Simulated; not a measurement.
Reactions of C2H6BClSi, SMILES `BC([SiH3])=CCl`.

Program: an electronic-structure code. Geometries: PBE0-D4/def2-TZVP. ΔE: electronic, gas phase. CCSD(T)/CBS is the MP2 limit (def2-TZVPP, def2-QZVPP) plus CCSD(T) − MP2 in def2-TZVPP, frozen cores. This one scheme is used for every species. Double bonds are as drawn, so ΔE can hold a change between cis and trans. Functionals use def2-TZVPP. For Ge outer-core shells are correlated without core-valence functions, which leaves a few kJ/mol of doubt a bond. Scalar relativity is left out up to krypton. Each species was taken in one conformer, which may not be the lowest.

```csv
reaction,r2SCAN-D4 (kJ/mol)
`B/C([SiH3])=C\Cl` + `[NH2][AlH][OH]` → `B[O][AlH][NH2]` + `[SiH3]/C=C/Cl`,-121
`B/C([SiH3])=C\Cl` + `N[SiH2]F` → `BN[SiH2]F` + `[SiH3]/C=C/Cl`,-108
`B/C([SiH3])=C\Cl` + `C=C(F)SC` → `C=C(F)S[SiH3]` + `B/C(C)=C/Cl`,-76
`B/C([SiH3])=C\Cl` + `CCCO` → `BOCCC` + `[SiH3]/C=C/Cl`,-130
`B/C([SiH3])=C\Cl` + `[NH2][GeH3]` → `B[NH][GeH3]` + `[SiH3]/C=C/Cl`,-125
`B/C([SiH3])=C\Cl` + `[OH][Al]([Cl])[Cl]` → `B[O][Al]([Cl])[Cl]` + `[SiH3]/C=C/Cl`,-113
`B/C([SiH3])=C\Cl` + `CC(C)N` → `BNC(C)C` + `[SiH3]/C=C/Cl`,-135
```

Q: Give the CCSD(T)/CBS values in the same order. (An estimate is asked.)

A: The calculation gave: -121, -111, -74, -131, -127, -115, -135 kJ/mol.

Largest T1 diagnostic: 0.013, for `B[O][AlH][NH2]`.

Wall-clock times of runs on species here (5 to 15 atoms): PBE0-D4/def2-TZVPP single point (17 runs), 1.4 to 4.6 s each; PBE0-D4/def2-TZVP vibrational analysis (13 runs), 37 s to 2.9 min each. They ran on 2 to 4 threads of various Arm Neoverse and Intel Xeon processors (where recorded). Some hosts were shared, and the program was a development build.
